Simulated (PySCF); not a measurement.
Ga(F)2(OH)(SH2) (F₂GaH₃OS), SMILES S.[OH][Ga]([F])[F] (of its parts, which are bonded in the computed structure), neutral, multiplicity 1.

Geometry optimised at PBE-D3(BJ)/def2-SVP. Other conformers were not sampled.

All values below come from PBE-D3(BJ)/def2-SVP (PySCF).

Frequencies are harmonic and unscaled.

Computed normal modes with their intensities:
```tsv
mode	ν (cm⁻¹)	IR (km/mol)	moving atoms (share of kinetic energy)
1	52	2.3	O 38 %, H 22 %, F 18 %, S 15 %, Ga 8 %
2	97	4.7	F 63 %, S 21 %, Ga 9 %
3	146	3.6	H 47 %, F 33 %, O 10 %
4	158	22.8	O 44 %, F 30 %, Ga 12 %, H 12 %
5	180	4.0	S 56 %, H 19 %, Ga 14 %
6	190	34.8	F 45 %, H 31 %, Ga 11 %, S 9 %
7	206	61.8	F 41 %, Ga 34 %, O 16 %, H 9 %
8	239	96.5	H 75 %, Ga 9 %
9	413	79.2	H 86 %
10	453	6.1	H 92 %
11	613	17.9	F 67 %, O 31 %
12	688	70.7	F 56 %, Ga 26 %, O 16 %
13	701	77.8	F 36 %, O 36 %, Ga 28 %
14	836	74.5	H 91 %
15	1145	0.1	H 97 %
16	2583	19.5	H 97 %
17	2614	13.9	H 97 %
18	3732	54.2	H 94 %
```
